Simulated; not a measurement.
# Nudged elastic band run: CH8FMgNO

Input:

```yaml
crystal:
  periodic: [false, false, false]
  atoms:
    - { symbol: Mg, position_ang: [0.308523, 0.298204, -0.255955] }
    - { symbol: "N", position_ang: [0.560229, -1.302313, 1.242829] }
    - { symbol: C, position_ang: [-0.575485, -0.27923, -2.093217] }
    - { symbol: H, position_ang: [0.298885, 1.867011, 1.224141] }
    - { symbol: O, position_ang: [-0.66956, 1.557095, 1.232187] }
    - { symbol: H, position_ang: [1.330404, -0.983716, 1.852245] }
    - { symbol: F, position_ang: [1.6735, 1.378145, 0.456346] }
    - { symbol: H, position_ang: [-0.263371, -1.421757, 1.851734] }
    - { symbol: H, position_ang: [0.815256, -2.243954, 0.910266] }
    - { symbol: H, position_ang: [-0.668177, 0.559435, -2.81936] }
    - { symbol: H, position_ang: [-0.000114, -1.075328, -2.619085] }
    - { symbol: H, position_ang: [-1.60465, -0.685839, -1.959487] }
    - { symbol: H, position_ang: [-1.205541, 2.332247, 0.977256] }
basis:
  gaussian: { orbitals: def2-SVP }
hamiltonian:
  xc: blyp
  dispersion: d4
neb:
  order_check: false
  images: 7
  f_tol: 0.05
  max_iterations: 60
  final_atoms:
    - { symbol: Mg, position_ang: [0.28251895, 0.31267269, -0.26118079] }
    - { symbol: "N", position_ang: [0.60095608, -1.29174633, 1.22204817] }
    - { symbol: C, position_ang: [-0.57702273, -0.27639568, -2.1076299] }
    - { symbol: H, position_ang: [0.25428406, 1.84878273, 1.25208741] }
    - { symbol: O, position_ang: [-0.70637702, 1.51553683, 1.26701386] }
    - { symbol: H, position_ang: [1.39550258, -0.96025923, 1.790854] }
    - { symbol: F, position_ang: [1.62773136, 1.4146674, 0.46183071] }
    - { symbol: H, position_ang: [-0.19326102, -1.40273142, 1.8695015] }
    - { symbol: H, position_ang: [0.84347186, -2.23560991, 0.88879104] }
    - { symbol: H, position_ang: [-0.38321095, 0.43789133, -2.93819266] }
    - { symbol: H, position_ang: [-0.19211657, -1.2623373, -2.45571606] }
    - { symbol: H, position_ang: [-1.6838709, -0.38640607, -2.04752376] }
    - { symbol: H, position_ang: [-1.2687067, 2.28593496, 1.05801648] }
  initial_path:
    images:
      - { positions_ang: [[0.308523, 0.298204, -0.255955], [0.560229, -1.302313, 1.242829], [-0.575485, -0.27923, -2.093217], [0.298885, 1.867011, 1.224141], [-0.66956, 1.557095, 1.232187], [1.330404, -0.983716, 1.852245], [1.6735, 1.378145, 0.456346], [-0.263371, -1.421757, 1.851734], [0.815256, -2.243954, 0.910266], [-0.668177, 0.559435, -2.81936], [-0.000114, -1.075328, -2.619085], [-1.60465, -0.685839, -1.959487], [-1.205541, 2.332247, 0.977256]] }
      - { positions_ang: [[-0.00568724, 0.16735442, -0.19003578], [0.56865674, -1.36780216, 1.28386721], [-0.59741871, -0.25774984, -2.08173003], [0.29465576, 1.75653951, 1.15570461], [-0.72017049, 1.64725742, 1.20522732], [1.27467977, -0.83188834, 1.66299239], [1.55949236, 1.21726088, 0.49685464], [-0.03728669, -1.48111656, 1.99209419], [0.91134332, -2.24972516, 0.93307814], [-0.54275787, 0.60618064, -2.68282434], [0.00271844, -1.05869784, -2.53629959], [-1.59161206, -0.58415055, -2.13509345], [-1.11671433, 2.43653759, 0.89606469]] }
      - { positions_ang: [[-0.31989748, 0.03650485, -0.12411656], [0.57708448, -1.43329131, 1.32490542], [-0.61935242, -0.23626968, -2.07024306], [0.29042651, 1.64606802, 1.08726822], [-0.77078098, 1.73741984, 1.17826763], [1.21895555, -0.68006069, 1.47373979], [1.44548471, 1.05637676, 0.53736329], [0.18879761, -1.54047612, 2.13245438], [1.00743064, -2.25549633, 0.95589027], [-0.41733874, 0.65292627, -2.54628868], [0.00555088, -1.04206768, -2.45351418], [-1.57857412, -0.48246211, -2.31069991], [-1.02788765, 2.54082817, 0.81487338]] }
      - { positions_ang: [[-0.63410772, -0.09434473, -0.05819735], [0.58551221, -1.49878047, 1.36594363], [-0.64128614, -0.21478953, -2.05875608], [0.28619727, 1.53559653, 1.01883182], [-0.82139147, 1.82758225, 1.15130795], [1.16323132, -0.52823303, 1.28448718], [1.33147707, 0.89549264, 0.57787193], [0.41488192, -1.59983567, 2.27281457], [1.10351796, -2.26126749, 0.97870241], [-0.29191961, 0.69967191, -2.40975302], [0.00838333, -1.02543752, -2.37072877], [-1.56553618, -0.38077366, -2.48630636], [-0.93906098, 2.64511876, 0.73368207]] }
      - { positions_ang: [[-0.94831796, -0.2251943, 0.00772187], [0.59393995, -1.56426962, 1.40698184], [-0.66321985, -0.19330937, -2.04726911], [0.28196802, 1.42512504, 0.95039543], [-0.87200196, 1.91774467, 1.12434827], [1.1075071, -0.37640537, 1.09523458], [1.21746943, 0.73460851, 0.61838057], [0.64096623, -1.65919523, 2.41317476], [1.19960528, -2.26703865, 1.00151455], [-0.16650047, 0.74641754, -2.27321736], [0.01121577, -1.00880735, -2.28794336], [-1.55249824, -0.27908521, -2.66191282], [-0.8502343, 2.74940935, 0.65249077]] }
      - { positions_ang: [[-0.64060873, -0.09072755, -0.05950379], [0.59569398, -1.4961388, 1.36074843], [-0.64167057, -0.21408095, -2.06235931], [0.27504703, 1.53103946, 1.02581843], [-0.83059572, 1.81719271, 1.16001467], [1.17950597, -0.52236884, 1.26913943], [1.32003491, 0.90462324, 0.57924311], [0.43240942, -1.59507928, 2.27725645], [1.11057193, -2.25918147, 0.97333367], [-0.22067809, 0.66928599, -2.43946118], [-0.03961732, -1.07218984, -2.32988653], [-1.5853414, -0.30591543, -2.50831555], [-0.9548524, 2.63354075, 0.7538722]] }
      - { positions_ang: [[-0.33289951, 0.0437392, -0.12672946], [0.59744802, -1.42800798, 1.31451501], [-0.62012129, -0.23485252, -2.07744951], [0.26812604, 1.63695389, 1.10124142], [-0.78918949, 1.71664075, 1.19568106], [1.25150484, -0.6683323, 1.44304429], [1.42260039, 1.07463796, 0.54010564], [0.2238526, -1.53096333, 2.14133813], [1.02153857, -2.25132428, 0.94515279], [-0.27485571, 0.59215444, -2.60570501], [-0.0904504, -1.13557233, -2.37182971], [-1.61818457, -0.33274564, -2.35471829], [-1.0594705, 2.51767215, 0.85525363]] }
      - { positions_ang: [[-0.02519028, 0.17820595, -0.19395512], [0.59920205, -1.35987715, 1.26828159], [-0.59857201, -0.2556241, -2.09253971], [0.26120505, 1.74286831, 1.17666441], [-0.74778325, 1.61608879, 1.23134746], [1.32350371, -0.81429576, 1.61694914], [1.52516588, 1.24465268, 0.50096817], [0.01529579, -1.46684737, 2.00541982], [0.93250521, -2.2434671, 0.91697192], [-0.32903333, 0.51502288, -2.77194884], [-0.14128348, -1.19895482, -2.41377288], [-1.65102773, -0.35957586, -2.20112103], [-1.1640886, 2.40180356, 0.95663505]] }
      - { positions_ang: [[0.28251895, 0.31267269, -0.26118079], [0.60095608, -1.29174633, 1.22204817], [-0.57702273, -0.27639568, -2.1076299], [0.25428406, 1.84878273, 1.25208741], [-0.70637702, 1.51553683, 1.26701386], [1.39550258, -0.96025923, 1.790854], [1.62773136, 1.4146674, 0.46183071], [-0.19326102, -1.40273142, 1.8695015], [0.84347186, -2.23560991, 0.88879104], [-0.38321095, 0.43789133, -2.93819266], [-0.19211657, -1.2623373, -2.45571606], [-1.6838709, -0.38640607, -2.04752376], [-1.2687067, 2.28593496, 1.05801648]] }
```

Launched with:

```bash
$ dft run input.yaml --threads 2 --pin off --max-ram 3072MiB --backend cpu --events-out ev --progress --plain --runs-dir out
```

Output, in part (warnings, iteration lines, the closing report on the highest movable image, with atoms numbered from 0):

```
NEB end point (image 0): max|allowed force component| = 2.254e-2 eV/Å (the criterion of neb.relax_end_points is 1.000e-2)
NEB end point (image 8): max|allowed force component| = 2.941e-2 eV/Å (the criterion of neb.relax_end_points is 1.000e-2)
NEB iter   1: max|band force component| = 7.026e0 eV/Å  barrier→ = 2.5048 eV  barrier← = 2.5023 eV  Δτ_max = 0.2000 Å  (257 SCF iters)
NEB iter   2: max|band force component| = 2.248e0 eV/Å  barrier→ = 1.4812 eV  barrier← = 1.4787 eV  Δτ_max = 0.2000 Å  (231 SCF iters)
NEB iter   3: max|band force component| = 1.213e0 eV/Å  barrier→ = 0.9964 eV  barrier← = 0.9939 eV  Δτ_max = 0.2000 Å  (212 SCF iters)
NEB iter   4: max|band force component| = 6.823e-1 eV/Å  barrier→ = 0.7464 eV  barrier← = 0.7439 eV  Δτ_max = 0.2000 Å  (196 SCF iters)
NEB iter   5: max|band force component| = 4.851e-1 eV/Å  barrier→ = 0.5565 eV  barrier← = 0.5540 eV  CI = image 4  Δτ_max = 0.1987 Å  (199 SCF iters)
NEB iter   6: max|band force component| = 4.883e-1 eV/Å  barrier→ = 0.3058 eV  barrier← = 0.3033 eV  CI = image 4  Δτ_max = 0.1971 Å  (205 SCF iters)
NEB iter   7: max|band force component| = 6.237e-1 eV/Å  barrier→ = 0.1859 eV  barrier← = 0.1834 eV  CI = image 4  Δτ_max = 0.0993 Å  (208 SCF iters)
NEB iter   8: max|band force component| = 3.623e-1 eV/Å  barrier→ = 0.1675 eV  barrier← = 0.1650 eV  CI = image 4  Δτ_max = 0.0990 Å  (198 SCF iters)
NEB iter   9: max|band force component| = 2.728e-1 eV/Å  barrier→ = 0.1110 eV  barrier← = 0.1085 eV  CI = image 4  Δτ_max = 0.0998 Å  (201 SCF iters)
NEB iter  10: max|band force component| = 2.544e-1 eV/Å  barrier→ = 0.0705 eV  barrier← = 0.0680 eV  CI = image 4  Δτ_max = 0.1932 Å  (199 SCF iters)
NEB iter  11: max|band force component| = 5.714e-1 eV/Å  barrier→ = 0.0534 eV  barrier← = 0.0509 eV  CI = image 4  Δτ_max = 0.0999 Å  (202 SCF iters)
NEB iter  12: max|band force component| = 2.624e-1 eV/Å  barrier→ = 0.0217 eV  barrier← = 0.0192 eV  CI = image 4  Δτ_max = 0.1291 Å  (203 SCF iters)
NEB iter  13: max|band force component| = 3.014e-1 eV/Å  barrier→ = 0.0187 eV  barrier← = 0.0162 eV  CI = image 4  Δτ_max = 0.0651 Å  (199 SCF iters)
NEB iter  14: max|band force component| = 2.568e-1 eV/Å  barrier→ = 0.0130 eV  barrier← = 0.0105 eV  CI = image 4  Δτ_max = 0.1290 Å  (200 SCF iters)
NEB iter  15: max|band force component| = 1.297e-1 eV/Å  barrier→ = 0.0067 eV  barrier← = 0.0042 eV  CI = image 4  Δτ_max = 0.0470 Å  (201 SCF iters)
NEB iter  16: max|band force component| = 1.161e-1 eV/Å  barrier→ = 0.0057 eV  barrier← = 0.0032 eV  CI = image 4  Δτ_max = 0.0707 Å  (198 SCF iters)
NEB iter  17: max|band force component| = 1.253e-1 eV/Å  barrier→ = 0.0090 eV  barrier← = 0.0065 eV  CI = image 4  Δτ_max = 0.0859 Å  (201 SCF iters)
NEB iter  18: max|band force component| = 1.316e-1 eV/Å  barrier→ = 0.0054 eV  barrier← = 0.0029 eV  CI = image 4  Δτ_max = 0.1983 Å  (189 SCF iters)
NEB iter  19: max|band force component| = 3.668e-1 eV/Å  barrier→ = 0.0557 eV  barrier← = 0.0532 eV  CI = image 3  Δτ_max = 0.1000 Å  (196 SCF iters)
NEB iter  20: max|band force component| = 2.090e-1 eV/Å  barrier→ = 0.0193 eV  barrier← = 0.0168 eV  CI = image 3  Δτ_max = 0.0855 Å  (199 SCF iters)
NEB iter  21: max|band force component| = 1.776e-1 eV/Å  barrier→ = 0.0010 eV  barrier← = -0.0015 eV  CI = image 7  Δτ_max = 0.1222 Å  (203 SCF iters)
NEB iter  22: max|band force component| = 3.469e-2 eV/Å  barrier→ = 0.0016 eV  barrier← = -0.0009 eV  CI = image 7  Δτ_max = 0.0000 Å  (402 SCF iters)
Total energy: -12859.97496424 eV, -472.5953631316 hartree
Atom 0 at     0.286227     0.307788    -0.257886 Å, force     0.007258    -0.001914    -0.002518 eV/Å
Atom 1 at     0.596464    -1.295729     1.229977 Å, force     0.004671    -0.001368     0.001230 eV/Å
Atom 2 at    -0.573756    -0.273854    -2.103981 Å, force     0.002831     0.001716     0.006409 eV/Å
Atom 3 at     0.254929     1.851674     1.245524 Å, force    -0.008907     0.007009     0.005036 eV/Å
Atom 4 at    -0.708013     1.522475     1.254803 Å, force     0.006522    -0.004916    -0.001334 eV/Å
Atom 5 at     1.402668    -0.979558     1.791429 Å, force    -0.001572    -0.001699    -0.000699 eV/Å
Atom 6 at     1.631844     1.408559     0.464688 Å, force    -0.007864    -0.001895     0.001939 eV/Å
Atom 7 at    -0.192421    -1.394194     1.886185 Å, force    -0.000144     0.000695     0.001735 eV/Å
Atom 8 at     0.819212    -2.244065     0.895176 Å, force    -0.003367     0.001294    -0.002293 eV/Å
Atom 9 at    -0.420233     0.467045    -2.919909 Å, force    -0.003465     0.001600    -0.002038 eV/Å
Atom 10 at    -0.159212    -1.236264    -2.482762 Å, force     0.000788     0.000638    -0.002251 eV/Å
Atom 11 at    -1.675088    -0.426286    -2.029268 Å, force    -0.003133    -0.003335     0.000048 eV/Å
Atom 12 at    -1.262721     2.292408     1.025924 Å, force     0.006383     0.002175    -0.005265 eV/Å
Dipole moment:    -0.244505    -0.441460     0.822540 e Å
```

The run converged. The highest image is an end point: on this band no image between the ends rises above it.

Final band:

| image | path coordinate (Å) | energy (eV) |
| --- | --- | --- |
| 0 | 0.00 | 0.000 |
| 1 | 0.19 | -0.001 |
| 2 | 0.38 | -0.001 |
| 3 | 0.57 | 0.000 |
| 4 | 0.77 | 0.000 |
| 5 | 0.96 | 0.000 |
| 6 | 1.15 | 0.001 |
| 7 | 1.34 | 0.002 |
| 8 | 1.44 | 0.003 |

Time of the run: 2.9 min on 2 threads of INTEL(R) XEON(R) PLATINUM 8581C CPU @ 2.30GHz (Emerald Rapids) (shared host), peak memory 0.18 GiB.
